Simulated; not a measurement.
A first, cheap relaxation of C₂H₅ClOSSi (`OC[Si]1(Cl)CS1`).

```yaml
crystal:
  periodic: [false, false, false]
  atoms:
    - {symbol: O, position_ang: [1.061300, -1.501500, 1.163600]}
    - {symbol: C, position_ang: [-0.318400, -0.906900, 1.093200]}
    - {symbol: Si, position_ang: [-0.789700, 0.175600, -0.348800]}
    - {symbol: Cl, position_ang: [-2.481300, 1.122400, -0.220000]}
    - {symbol: C, position_ang: [0.411000, 0.748500, -1.583500]}
    - {symbol: S, position_ang: [0.764700, 1.814100, -0.281100]}
    - {symbol: H, position_ang: [1.661300, -0.707900, 1.264500]}
    - {symbol: H, position_ang: [-0.959100, -1.742600, 1.111700]}
    - {symbol: H, position_ang: [-0.464900, -0.349300, 2.078400]}
    - {symbol: H, position_ang: [1.200800, 0.067600, -1.826400]}
    - {symbol: H, position_ang: [-0.020300, 1.223100, -2.430900]}
basis:
  gaussian: {orbitals: def2-SVP}
hamiltonian: {xc: pbe, dispersion: d4}
relax: {f_tol: 0.03, max_steps: 200}
```

```sh
$ dft run in.yaml --threads 4 --pin off --events-out ev --progress --plain --max-ram 10444MiB
```

Output, abridged:

```
Functional definition: PBE
  name "PBE"
  cite "Perdew, Burke & Ernzerhof, Phys. Rev. Lett. 77, 3865 (1996) doi:10.1103/PhysRevLett.77.3865"
  parent pbe
  parameter kappa = 0.804
  parameter beta = 0.06672455060314922
  exchange = pbe_x(kappa = kappa, mu = beta*pi^2/3)
  correlation = pbe_c(beta = beta)
mean field -35406.39318326 eV, -1301.1609501696 hartree, gradient 6.2e-5 eV, S^2 0.000000; 0 other end points of the search recorded, 0 dependent functions left out
the calculation of the forces begins
relax step   1: F+E_penalty+E_count = -35406.73444381 eV  Δ(F+E_penalty+E_count) = +0.000e0 eV  max|allowed force component| = 3.112e0 eV/Å  Δτ_max = 0.0000 Å  (30 SCF iters, accepted)
these checks for a lower state are left out or cut short: starts, cluster_reference, orbital_swaps, neighbouring_geometries, increment
mean field -35407.38800582 eV, -1301.1975092244 hartree, gradient 7.5e-6 eV, S^2 0.000000; 0 other end points of the search recorded, 0 dependent functions left out
the calculation of the forces begins
relax step   2: F+E_penalty+E_count = -35407.72111223 eV  Δ(F+E_penalty+E_count) = -9.867e-1 eV  max|allowed force component| = 1.608e0 eV/Å  Δτ_max = 0.1985 Å  (35 SCF iters, accepted)
these checks for a lower state are left out or cut short: starts, cluster_reference, orbital_swaps, neighbouring_geometries, increment
mean field -35407.64465729 eV, -1301.2069409917 hartree, gradient 8.7e-6 eV, S^2 0.000000; 0 other end points of the search recorded, 0 dependent functions left out
the calculation of the forces begins
relax step   3: F+E_penalty+E_count = -35407.97972641 eV  Δ(F+E_penalty+E_count) = -2.586e-1 eV  max|allowed force component| = 7.897e-1 eV/Å  Δτ_max = 0.1637 Å  (36 SCF iters, accepted)
these checks for a lower state are left out or cut short: starts, cluster_reference, orbital_swaps, neighbouring_geometries, increment
mean field -35407.70009362 eV, -1301.2089782394 hartree, gradient 9.3e-6 eV, S^2 0.000000; 0 other end points of the search recorded, 0 dependent functions left out
the calculation of the forces begins
relax step   4: F+E_penalty+E_count = -35408.03585828 eV  Δ(F+E_penalty+E_count) = -5.613e-2 eV  max|allowed force component| = 2.208e-1 eV/Å  Δτ_max = 0.0625 Å  (29 SCF iters, accepted)
these checks for a lower state are left out or cut short: starts, cluster_reference, orbital_swaps, neighbouring_geometries, increment
mean field -35407.71180394 eV, -1301.2094085857 hartree, gradient 8.7e-6 eV, S^2 0.000000; 0 other end points of the search recorded, 0 dependent functions left out
the calculation of the forces begins
relax step   5: F+E_penalty+E_count = -35408.04861978 eV  Δ(F+E_penalty+E_count) = -1.276e-2 eV  max|allowed force component| = 8.136e-2 eV/Å  Δτ_max = 0.0632 Å  (30 SCF iters, accepted)
these checks for a lower state are left out or cut short: starts, cluster_reference, orbital_swaps, neighbouring_geometries, increment
mean field -35407.71271385 eV, -1301.2094420244 hartree, gradient 9.0e-6 eV, S^2 0.000000; 0 other end points of the search recorded, 0 dependent functions left out
the calculation of the forces begins
relax step   6: F+E_penalty+E_count = -35408.04976399 eV  Δ(F+E_penalty+E_count) = -1.144e-3 eV  max|allowed force component| = 4.924e-2 eV/Å  Δτ_max = 0.0311 Å  (31 SCF iters, accepted)
these checks for a lower state are left out or cut short: starts, cluster_reference, orbital_swaps, neighbouring_geometries, increment
mean field -35407.71388128 eV, -1301.2094849267 hartree, gradient 8.9e-6 eV, S^2 0.000000; 0 other end points of the search recorded, 0 dependent functions left out
the calculation of the forces begins
relax step   7: F+E_penalty+E_count = -35408.05098224 eV  Δ(F+E_penalty+E_count) = -1.218e-3 eV  max|allowed force component| = 1.944e-2 eV/Å  Δτ_max = 0.0232 Å  (31 SCF iters, accepted)
mean field -35407.71388128 eV, -1301.2094849267 hartree, gradient 9.2e-6 eV, S^2 0.000000; 1 other end points of the search recorded, 0 dependent functions left out
the calculation of the forces begins
Total energy: -35408.05101549 eV, -1301.2218743802 hartree
Atom 0 at     1.061016    -1.267304     1.063039 Å, force    -0.009152     0.002157     0.009044 eV/Å
Atom 1 at    -0.308820    -0.929710     1.149337 Å, force    -0.016265     0.003031     0.016503 eV/Å
Atom 2 at    -0.657715     0.463110    -0.094373 Å, force     0.004780    -0.006157    -0.007085 eV/Å
Atom 3 at    -2.620185     1.132455    -0.134466 Å, force     0.005227    -0.001053     0.001043 eV/Å
Atom 4 at     0.411005     0.610428    -1.595209 Å, force     0.019444     0.006713     0.012416 eV/Å
Atom 5 at     0.963111     1.826479    -0.224950 Å, force    -0.007718     0.001564    -0.005834 eV/Å
Atom 6 at     1.558913    -0.420590     1.095812 Å, force     0.005004     0.000676    -0.004938 eV/Å
Atom 7 at    -0.909986    -1.829204     0.894910 Å, force     0.004502     0.006305    -0.006276 eV/Å
Atom 8 at    -0.639442    -0.607498     2.169216 Å, force     0.009506    -0.009357    -0.009839 eV/Å
Atom 9 at     1.168265    -0.165484    -1.807115 Å, force    -0.009409    -0.001946    -0.006171 eV/Å
Atom 10 at     0.039237     1.130419    -2.495500 Å, force    -0.005920    -0.001931     0.001138 eV/Å
Dipole moment:    -0.104030    -0.135326    -0.033302 e Å
```

Run time 94 s (4 threads of an Intel Xeon on a shared host); peak host memory 0.2 GiB.
